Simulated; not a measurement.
Reactions of CH₇AlBNO (`[CH3][AlH][O]BN`).

Calculated with an electronic-structure code (gas phase, PBE0-D4/def2-TZVP geometries, no zero-point term in ΔE). CCSD(T)/CBS adds triple-zeta CCSD(T) − MP2 to the extrapolated MP2 energy (def2 sets, frozen cores). This one scheme is used for every species. DFT in def2-TZVPP. B3LYP here is the variant with VWN-RPA as its local correlation; programs differ in this. For Br, Se outer-core shells are correlated without core-valence functions, which leaves a few kJ/mol of doubt a bond. Scalar relativity is left out up to krypton. One conformer a species, not always the lowest. Close contacts that the SMILES don't draw, and that count in the energies: S···Al 2.56 Å in `[CH3][AlH][O]CS`; H···Al 1.94 Å in `B[Se][AlH][CH3]`.

| reaction | CCSD(T)/CBS(def2) (kJ/mol) |
| --- | --- |
| `[CH3][AlH][O]BN` + `BC(F)F` → `NBC(F)F` + `B[O][AlH][CH3]` | -45 |
| `[CH3][AlH][O]BN` + HCl → `[CH3][AlH][Cl]` + `NBO` | -28 |
| `[CH3][AlH][O]BN` + HBr → `[CH3][AlH][Br]` + `NBO` | -29 |
| `[CH3][AlH][O]BN` + `[SiH3][SeH]` → `NB[Se][SiH3]` + `[CH3][AlH][OH]` | ? |
| `[CH3][AlH][O]BN` + `NC(S)CS` → `NBC(N)S` + `[CH3][AlH][O]CS` | 163 |
| `[CH3][AlH][O]BN` + `O[SiH3]` → `NBO[SiH3]` + `[CH3][AlH][OH]` | -4 |
| `[CH3][AlH][O]BN` + H₂ → `B[O][AlH][CH3]` + NH₃ | 98 |
| `[CH3][AlH][O]BN` + `B[SeH]` → `B[Se][AlH][CH3]` + `NBO` | 15 |
| `[CH3][AlH][O]BN` + `OC[SiH2]F` → `[CH3][AlH][OH]` + `NBOC[SiH2]F` | ? |
| `[CH3][AlH][O]BN` + `BC=C` → `B[C](=C)[AlH][CH3]` + `NBO` | ? |

(1) Fill in the missing values. (Estimate.)

Largest T1 diagnostic: 0.014, for `B[Se][AlH][CH3]`.

## Answers

(1) Computed: `[CH3][AlH][O]BN` + `[SiH3][SeH]` → `NB[Se][SiH3]` + `[CH3][AlH][OH]`: +53.9 kJ/mol; `[CH3][AlH][O]BN` + `OC[SiH2]F` → `[CH3][AlH][OH]` + `NBOC[SiH2]F`: -1.9 kJ/mol; `[CH3][AlH][O]BN` + `BC=C` → `B[C](=C)[AlH][CH3]` + `NBO`: +142.2 kJ/mol.

Wall-clock times of runs on species here (2 to 13 atoms): PBE0-D4/def2-TZVPP single point (25 runs), 0.05 to 7.5 s each on 2 to 4 threads, plus one NVIDIA H100 GPU for one of the runs; PBE0-D4/def2-TZVP vibrational analysis (20 runs), 0.15 s to 3.7 min each on 2 to 4 threads. They ran on various AMD EPYC and Arm Neoverse processors (where recorded). Some hosts and some GPUs were shared, so the times are rough. The program was a development build.
